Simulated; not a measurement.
F+, configuration [He] 2s2 2p3 3d1 (not the ground configuration).

Method: non-relativistic Kohn-Sham, PBEsol, spin-polarised, spherical densities, point nucleus; open shells are filled with parallel spins first; computed with a radial shooting solver on a logarithmic mesh with Libxc functionals.

Energy parts (eV):
| part | energy |
|---|---|
| total | -2657.943 |
| kinetic | 2652.271 |
| electron-nucleus | -6136.650 |
| Hartree | 1074.283 |
| exchange-correlation | -247.847 |

Orbitals (lengths in bohr, moments of r in powers of bohr; <r^-3> diverges for s and p1/2):
orbital,occ.,eigenvalue (eV),<r^4>,<r^2>,<r^-3>
1s up,1,-700.9201,0.004682,0.04234,-
1s down,1,-697.9549,0.004584,0.04194,-
2s up,1,-63.5023,1.809,0.9938,-
2s down,1,-56.3235,2.097,1.059,-
2p up,3,-44.8988,2.094,0.9797,10.65
2p down,0,-37.3967,2.751,1.104,9.825
3d up,1,-4.5914,1200,26.88,0.03429

The highest occupied level is 3d up at -4.591 eV. The configuration is held as typed, so some empty levels lie below it. Spin moment in Bohr magnetons: 4. The spin density at the nucleus is -0.196 e/bohr^3 (1s -1.231, 2s 1.034), a Fermi contact field of -10.3 T. The electron density at the nucleus is 451.8 e/bohr^3. The density falls to 0.001 e/bohr^3 at r = 4.22 bohr.

Timing: the calculation behind this took 0.07 s of wall time on one thread (processor not recorded).
